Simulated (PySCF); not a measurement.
Constitutional and geometric isomers with formula C3H5N. Gas-phase values, no solvent. One relaxed conformer stands for each flexible species; it need not be the lowest. Strings in code marks are SMILES.

Computed with PySCF 2.14.0 with PBE-D3(BJ)/def2-TZVP // PBE0-D4/def2-TZVP. 

```json
[
 {"species": "`[H]/N=C\\C=C` (C–C–C–N torsion 180°)", "dipole moment (D)": "–", "HOMO–LUMO gap (eV)": "3.78"},
 {"species": "`C(#CN)C`", "dipole moment (D)": "1.36", "HOMO–LUMO gap (eV)": "4.94"},
 {"species": "`CC=C=N`", "dipole moment (D)": "1.57", "HOMO–LUMO gap (eV)": "4.20"},
 {"species": "`C(CN)#C`", "dipole moment (D)": "–", "HOMO–LUMO gap (eV)": "5.52"},
 {"species": "`C1=CNC1`", "dipole moment (D)": "1.05", "HOMO–LUMO gap (eV)": "4.69"},
 {"species": "`NC1C=C1`", "dipole moment (D)": "–", "HOMO–LUMO gap (eV)": "4.04"}
]
```
